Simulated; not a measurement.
Start from `C[O][In]([OH])[O][SiH3]` and change one element to get `C[O][Al]([OH])[O][SiH3]`.

PBE0-D4/def2-TZVP geometries, multiplicity 1. Each molecule was computed in one conformer, which needn't be the lowest.

Elements past krypton have def2 core potentials.

| property | `C[O][In]([OH])[O][SiH3]` |
| --- | --- |
| HOMO–LUMO gap (ωB97M-V/def2-TZVPP) / eV | 10.13 |
| HOMO energy (B3LYP/def2-TZVPP) / eV | -7.79 |
| HOMO energy (ωB97M-V/def2-TZVPP) / eV | -10.42 |
| HOMO energy (PBE/def2-TZVPP) / eV | -6.47 |
| LUMO energy (PBE0/def2-TZVPP) / eV | -2.14 |
| HOMO energy (PBE0/def2-TZVPP) / eV | -8.01 |

(1) Give the same properties after the change, and the shifts. (An estimate is asked.)

Answers

(1) The calculation gave: 
```tsv
property	`C[O][Al]([OH])[O][SiH3]`	shift
HOMO–LUMO gap (ωB97M-V/def2-TZVPP) / eV	11.64	1.51
HOMO energy (B3LYP/def2-TZVPP) / eV	-7.98	-0.19
HOMO energy (ωB97M-V/def2-TZVPP) / eV	-10.64	-0.22
HOMO energy (PBE/def2-TZVPP) / eV	-6.66	-0.19
LUMO energy (PBE0/def2-TZVPP) / eV	-0.58	1.56
HOMO energy (PBE0/def2-TZVPP) / eV	-8.21	-0.20
```

With PBE0 the HOMO falls by 0.20 eV and the LUMO rises by 1.56 eV, so the gap widens by about 1.76 eV. PBE moves the HOMO by -0.19 eV and ωB97M-V by -0.22 eV.

B3LYP here is the variant with VWN-RPA as its local correlation; programs differ in this.

Positive LUMOs are unbound, so they and the gaps depend on the basis.

Wall times of runs on species here (13 atoms): PBE0-D4/def2-TZVPP single point (2 runs), 2.9 to 12 s each on 2 threads, plus one NVIDIA H100 GPU for one of the runs; PBE0-D4/def2-TZVP vibrational analysis, 93 s on one NVIDIA H100 GPU, with 2 threads. The processor was AMD EPYC 7R13 (where recorded). Some hosts and some GPUs were shared, so the times are rough. The program was a development build.
